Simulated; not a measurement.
Input (B3LYP-D3(BJ)/def2-TZVP):

Input:
```yaml
crystal:
  periodic: [false, false, false]
  atoms:
    - {symbol: Li, position_ang: [-1.23572451, -0.72234278, -1.08734051]}
    - {symbol: C, position_ang: [0.07672235, 0.04019558, 0.10082375]}
    - {symbol: H, position_ang: [0.63234996, -0.70630075, 0.65502083]}
    - {symbol: H, position_ang: [-0.35931625, 0.75145030, 0.83066222]}
    - {symbol: H, position_ang: [0.81269563, 0.62929942, -0.49727541]}
basis:
  gaussian:
    orbitals: def2-TZVP
hamiltonian:
  xc: b3lyp
  dispersion: d3bj
magnetization: {spin_polarized: true, initial_magnetization: 2}
relax: {f_tol: 0.002, max_steps: 150}
```

End of the output:

```
relax step  17: F+E_penalty+E_count = -1288.56607138 eV  Δ(F+E_penalty+E_count) = -2.674e-7 eV  max|allowed force component| = 1.219e-3 eV/Å  Δτ_max = 0.0031 Å  (21 SCF iters, accepted)
integrals: 0.01 GiB planned
441 factors; their error is unknown
mean field: 0.14 GiB planned
mean field evaluation 128: about -1288.4268 eV, gradient 1.4e0 eV
mean field -1288.43230606 eV, -47.3490139170 hartree, gradient 2.0e-5 eV, S^2 2.003618; 1 other end points of the search recorded, 0 dependent functions left out
the calculation of the forces begins
reference -1288.43256414 eV, -47.3490234012 hartree; 7, 5 occupied and 56, 58 virtual orbitals, 441 factors
Total energy: -1288.56632946 eV, -47.3539391860 hartree
Atom 0 at    -1.804092    -1.051295    -1.599549 Å, force     0.000076     0.000053     0.000080 eV/Å
Atom 1 at     0.424976     0.256386     0.393502 Å, force     0.000482     0.000445    -0.001219 eV/Å
Atom 2 at     0.712486    -0.724888     0.739433 Å, force    -0.000012    -0.000118     0.000177 eV/Å
Atom 3 at    -0.341204     0.809333     0.915467 Å, force    -0.000013    -0.000011     0.000062 eV/Å
Atom 4 at     0.934561     0.702766    -0.446962 Å, force    -0.000532    -0.000369     0.000900 eV/Å
Dipole moment:     0.254602     0.149529     0.227915 e Å
```
